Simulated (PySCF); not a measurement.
One of the candidates below gave these computed data.

All candidates are C7H11OP.

| technique | computed result |
| --- | --- |
| 1H NMR | chemical shifts (computed TMS as zero) by class: 7.34 (1 H), 5.79 (1 H), 5.22 (1 H), 3.84 (3 H), 0.92 (2 H), 0.87 (1 H), 0.45 (2 H) ppm [GIAO B97-2/pcSseg-1] |
| UV, first state | lowest singlet excitation: 4.15 eV (299 nm, f = 0.345) [TDDFT CAM-B3LYP/def2-SVPD] |
| Triplet | lowest triplet excitation (Tamm–Dancoff): 2.08 eV [TDA CAM-B3LYP/def2-SVPD] |
| NMR, other nuclei | isotropic shieldings of nuclei other than C and H, by class: 159 (1 O), 162 (1 P) ppm [GIAO B97-2/pcSseg-1] |
| Rotational structure | rotational constants A, B, C: 2.189, 0.932, 0.686 GHz [PBE0-D3(BJ)/def2-SVP] |
| Polarisability | 122.6 au [CAM-B3LYP/def2-SVPD] |
| Valence photoelectron | vertical ionisation energy: 7.75 eV [ΔSCF CAM-B3LYP/def2-SVPD] |
| 13C NMR | chemical shifts (computed TMS as zero) by class: 217.5 (1 C), 134.7 (1 C), 117.0 (1 C), 57.5 (1 C), 9.4 (2 C), 6.7 (1 C) ppm [GIAO B97-2/pcSseg-1] |
| Dipole | 0.53 D [CAM-B3LYP/def2-SVPD] |

Electronic properties: PySCF, gas phase, density fitting. Levels stand in brackets. One conformer (not necessarily the lowest) at the PBE0-D3(BJ)/def2-SVP geometry, without solvent, vibrations or thermal averaging. Each NMR value is the plain mean over a class of atoms that symmetry, rotation or inversion makes alike.

Task: Which candidate is it?
A. `C#CP1(=C)CCOCC1`
B. `C=C/C(OC)=P\C1CC1`
C. `COc1cc(C)[pH]c1C`
D. `C=C[P@@]1(=O)C=C(C)CC1`

Result: B. It is `C=C/C(OC)=P\C1CC1`. Numbering: `[CH2:1]=[CH:2]/[C:3]([O:4][CH3:5])=[P:6]\[CH:7]1[CH2:8][CH2:9]1`. 7 carbons fall into 6 classes; from least to most shielded: carbon bonded to C, O and P [C3] (217.5 ppm), alkene CH carbon [C2] (134.7 ppm), terminal =CH2 carbon [C1] (117.0 ppm), methoxy carbon [C5] (57.5 ppm), three-membered-ring carbon [C8/C9] (9.4 ppm, 2 C, up to 2.3 ppm apart in this geometry), ring sp3 carbon bound to phosphorus [C7] (6.7 ppm). Hydrogen classes from least to most shielded: 1 H on an alkene CH carbon, C2 (7.34 ppm), 1 H on a terminal =CH2 carbon, C1 (5.79 ppm), 1 H on a terminal =CH2 carbon, C1 (5.22 ppm), 3 H on a methoxy carbon, C5 (3.84 ppm), 2 H on 2 three-membered-ring carbons, C8/C9 (0.92 ppm), 1 H on an sp3 carbon bound to phosphorus, C7 (0.87 ppm), 2 H on 2 three-membered-ring carbons, C8/C9 (0.45 ppm). The other shieldings belong to: 159 ppm, ether oxygen [O4]; 162 ppm, phosphorus bonded to 2 C [P6]. S1 is mainly HOMO→LUMO (weight 0.94); the largest Löwdin shares of the orbital it empties are 0.36 on the phosphorus bonded to 2 C, 0.23 on the carbon bonded to C, O and P, 0.10 on the ether oxygen and 0.09 on the terminal =CH2 carbon, of the orbital it fills 0.27 on the phosphorus bonded to 2 C, 0.19 on the carbon bonded to C, O and P, 0.19 on the terminal =CH2 carbon and 0.12 on the alkene CH carbon. The optimised geometry has point group C1 and is an asymmetric top.

The others, at the same levels:
- `C#CP1(=C)CCOCC1` fails: its computed vertical ionisation energy is 6.92 eV (against 7.75 eV), lowest triplet excitation (Tamm–Dancoff) is 3.78 eV (against 2.08 eV) and static isotropic polarisability is 109.5 au (against 122.6 au).
- `C=C[P@@]1(=O)C=C(C)CC1` fails: its computed lowest singlet excitation is 5.91 eV (210 nm, f = 0.008) (against 4.15 eV), vertical ionisation energy is 9.34 eV (against 7.75 eV) and lowest triplet excitation (Tamm–Dancoff) is 4.18 eV (against 2.08 eV).
- `COc1cc(C)[pH]c1C` fails: its computed vertical ionisation energy is 7.45 eV (against 7.75 eV), lowest triplet excitation (Tamm–Dancoff) is 2.68 eV (against 2.08 eV) and static isotropic polarisability is 114.4 au (against 122.6 au).

Each candidate is one conformer, not necessarily the lowest. Dipoles, sizes and rotational constants follow the conformer. The torsions of the flexible species, by atom-mapped SMILES:
- `[CH2:1]=[CH:2]/[C:3]([O:4][CH3:5])=[P:6]\[CH:7]1[CH2:8][CH2:9]1`: C1–C2–C3–O4 2°, C2–C3–O4–C5 180°, C3–P6–C7–C8 -152°
- `[CH3:1][O:2][c:3]1[cH:4][c:5]([CH3:6])[pH:7][c:8]1[CH3:9]`: C1–O2–C3–C4 3°

The conformers of `C#CP1(=C)CCOCC1` and `C=C[P@@]1(=O)C=C(C)CC1` aren't listed.

Wall-clock times with 20 atoms in the input: B97-2/pcSseg-1 NMR shielding, 36 s; PBE0-D3(BJ)/def2-SVP geometry optimisation, 2.4 min; TDDFT CAM-B3LYP/def2-SVPD (4 runs), 2.3 to 8.3 min each. They ran on one thread of various Arm Neoverse and Intel Xeon processors. The times give a sense of scale, and aren't a controlled comparison. The hosts were shared with other jobs.
